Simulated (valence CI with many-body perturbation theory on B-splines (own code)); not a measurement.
# E1 line list for Lr⁹⁸⁺

Level of theory: valence CI with perturbative core correlation (CI+MBPT): three valence electrons over a frozen Dirac-Fock core [He], a basis of 11 s, 11 p, 9 d, 7 f, 5 g, 2 h, 1 i functions for each j, with the one-electron correlation potential Σ1 (screened to all orders), the two-electron term Σ2, the three-electron term Σ3, Breit, model QED; selected single and double excitations, second order for the rest (own B-spline code, finite nucleus).

No measured spectrum was set against this ion. As an estimate, large intervals hold to a few tenths of a per cent, small ones and those within an open d or f shell to about a per cent.

Lines 151 to 200 of 226 in falling wavelength, among levels below 273830 × 10³ cm⁻¹, chosen from the strongest by gf and those to the six lowest levels. Wavelengths and rates use the calculated energies. Electric multipoles are in the length gauge, E1 and E2 with the static RPA response of the core. Weak lines are less certain than strong ones. Lines between different terms over intervals too small for the method are left out, as are lines whose strength nearly cancels. The highest levels of a list are the least certain.

Levels are named by their leading jj configuration (3d3/2^4 stands for four electrons in 3d with j = 3/2), which in mixed levels can hold well under half, so a name can repeat and another be missing. Letters in brackets count levels of one name in rising energy.

```tsv
λ vac (Å)	Upper	Lower	A (s⁻¹)	log gf	Branch %
0.6214	(2s^2 3d5/2) J=5/2	(2s^2 2p3/2) J=3/2	6.25e+15	0.34	99.9
0.6208	(2s 2p1/2 3d5/2) J=5/2 [b]	(2s 2p1/2 2p3/2) J=3/2 [a]	4.50e+14	-0.81	7.2
0.6204	(2s 2p1/2 3d5/2) J=3/2	(2s 2p1/2 2p3/2) J=3/2 [a]	3.59e+14	-1.08	6.0
0.5130	(2s 2p1/2 3s) J=1/2 [a]	(2s 2p1/2^2) J=1/2	1.29e+14	-1.99	8.3
0.5123	(2s 2p1/2 3s) J=3/2	(2s 2p1/2^2) J=1/2	2.59e+14	-1.39	15.4
0.5110	(2s 2p1/2 3s) J=1/2 [b]	(2s 2p1/2^2) J=1/2	8.49e+13	-2.18	5.9
0.5101	(2s 2p3/2 3s) J=5/2	(2s 2p1/2 2p3/2) J=5/2	1.95e+14	-1.34	17.7
0.5094	(2s^2 3s) J=1/2	(2s^2 2p1/2) J=1/2	2.86e+14	-1.65	16.8
0.5094	(2s 2p3/2 3s) J=1/2	(2s 2p1/2 2p3/2) J=3/2 [b]	3.28e+14	-1.59	13.0
0.5092	(2s 2p3/2 3s) J=5/2	(2s 2p1/2 2p3/2) J=3/2 [a]	1.80e+14	-1.38	16.4
0.5090	(2s 2p3/2 3s) J=3/2 [b]	(2s 2p1/2 2p3/2) J=3/2 [b]	1.40e+14	-1.66	10.0
0.5090	(2s 2p3/2 3s) J=3/2 [a]	(2s 2p1/2 2p3/2) J=5/2	2.10e+14	-1.49	10.6
0.5082	(2s 2p3/2 3s) J=3/2 [a]	(2s 2p1/2 2p3/2) J=3/2 [a]	5.24e+13	-2.09	2.6
0.5004	(2p1/2 2p3/2 3p1/2) J=1/2	(2s 2p1/2 2p3/2) J=3/2 [b]	3.63e+14	-1.57	8.8
0.5004	(2p1/2 2p3/2 3p1/2) J=3/2 [a]	(2s 2p1/2 2p3/2) J=1/2	1.10e+15	-0.78	26.9
0.5003	(2s 2p1/2 3p1/2) J=1/2 [a]	(2s^2 2p1/2) J=1/2	9.51e+14	-1.15	97.4
0.5002	(2p1/2 2p3/2 3p1/2) J=5/2	(2s 2p1/2 2p3/2) J=3/2 [b]	1.73e+15	-0.41	42.9
0.4996	(2s 2p1/2 3p1/2) J=3/2	(2s^2 2p1/2) J=1/2	2.46e+15	-0.43	99.1
0.4990	(2p1/2^2 3p1/2) J=1/2	(2s 2p1/2^2) J=1/2	3.76e+15	-0.55	99.3
0.4989	(2s 2p3/2 3p1/2) J=5/2	(2s^2 2p3/2) J=3/2	2.35e+15	-0.28	98.5
0.4988	(2s 2p3/2 3p1/2) J=3/2 [a]	(2s^2 2p3/2) J=3/2	9.28e+14	-0.86	97.6
0.4981	(2p1/2 2p3/2 3p1/2) J=3/2 [b]	(2s 2p1/2 2p3/2) J=3/2 [b]	8.78e+14	-0.88	21.9
0.4977	(2p1/2 2p3/2 3p1/2) J=3/2 [a]	(2s 2p1/2 2p3/2) J=5/2	9.36e+14	-0.86	23.0
0.4977	(2s 2p1/2 3p1/2) J=1/2 [b]	(2s^2 2p1/2) J=1/2	1.47e+15	-0.96	97.7
0.4976	(2p1/2 2p3/2 3p1/2) J=5/2	(2s 2p1/2 2p3/2) J=5/2	1.70e+15	-0.42	42.2
0.4970	(2p1/2 2p3/2 3p1/2) J=1/2	(2s 2p1/2 2p3/2) J=3/2 [a]	2.98e+15	-0.66	72.6
0.4969	(2p1/2 2p3/2 3p1/2) J=3/2 [a]	(2s 2p1/2 2p3/2) J=3/2 [a]	1.68e+15	-0.60	41.3
0.4968	(2p1/2 2p3/2 3p1/2) J=5/2	(2s 2p1/2 2p3/2) J=3/2 [a]	2.52e+14	-1.25	6.3
0.4960	(2s 2p3/2 3p1/2) J=1/2	(2s^2 2p3/2) J=3/2	2.42e+15	-0.75	82.8
0.4960	(2s 2p3/2 3p1/2) J=3/2 [b]	(2s^2 2p3/2) J=3/2	1.44e+15	-0.67	74.9
0.4956	(2p1/2 2p3/2 3p1/2) J=3/2 [b]	(2s 2p1/2 2p3/2) J=5/2	2.02e+15	-0.53	50.3
0.4948	(2p1/2 2p3/2 3p1/2) J=3/2 [b]	(2s 2p1/2 2p3/2) J=3/2 [a]	2.50e+14	-1.44	6.2
0.4934	(2s 2p1/2 4s) J=1/2 [a]	(2s 2p1/2 2p3/2) J=3/2 [b]	9.07e+13	-2.18	9.3
0.4926	(2s 2p1/2 4s) J=3/2	(2s 2p1/2 2p3/2) J=3/2 [b]	9.55e+13	-1.86	9.4
0.4923	(2s 2p1/2 4s) J=1/2 [b]	(2s 2p1/2 2p3/2) J=3/2 [b]	2.41e+14	-1.76	24.9
0.4901	(2s 2p1/2 4s) J=3/2	(2s 2p1/2 2p3/2) J=5/2	3.21e+14	-1.33	31.7
0.4901	(2s 2p1/2 4s) J=1/2 [a]	(2s 2p1/2 2p3/2) J=3/2 [a]	3.59e+14	-1.59	36.7
0.4895	(2s^2 4s) J=1/2	(2s^2 2p3/2) J=3/2	4.12e+14	-1.53	41.5
0.4893	(2s 2p1/2 4s) J=3/2	(2s 2p1/2 2p3/2) J=3/2 [a]	2.70e+13	-2.41	2.7
0.4766	(2s^2 4f5/2) J=5/2	(2s 2p1/2 2p3/2) J=3/2 [b]	1.33e+13	-2.56	0.9
0.4750	(2s 2p1/2 4d3/2) J=3/2 [a]	(2s 2p1/2 2p3/2) J=3/2 [b]	1.06e+14	-1.84	6.2
0.4743	(2s 2p1/2 4d3/2) J=5/2	(2s 2p1/2 2p3/2) J=3/2 [b]	3.06e+13	-2.21	3.4
0.4743	(2s^2 3p3/2) J=3/2	(2s 2p1/2^2) J=1/2	2.20e+13	-2.53	20.7
0.4742	(2s 2p1/2 4d3/2) J=3/2 [b]	(2s 2p1/2 2p3/2) J=3/2 [b]	9.18e+13	-1.91	2.7
0.4741	(2s 2p1/2 4d3/2) J=1/2	(2s 2p1/2 2p3/2) J=3/2 [b]	9.04e+13	-2.22	2.2
0.4720	(2s 2p1/2 4d3/2) J=5/2	(2s 2p1/2 2p3/2) J=5/2	2.69e+14	-1.27	29.5
0.4720	(2s 2p1/2 4d3/2) J=3/2 [a]	(2s 2p1/2 2p3/2) J=3/2 [a]	2.01e+14	-1.57	11.7
0.4719	(2s 2p1/2 4d3/2) J=3/2 [b]	(2s 2p1/2 2p3/2) J=5/2	6.77e+13	-2.04	2.0
0.4714	(2s^2 4d3/2) J=3/2	(2s^2 2p3/2) J=3/2	3.12e+14	-1.38	9.3
0.4713	(2s 2p1/2 4d3/2) J=5/2	(2s 2p1/2 2p3/2) J=3/2 [a]	1.58e+13	-2.50	1.7
```

Run time: the calculation behind this took 1.8 min (wall time) on one thread of Arm Neoverse V1. The host was shared with other jobs, which can slow a run.
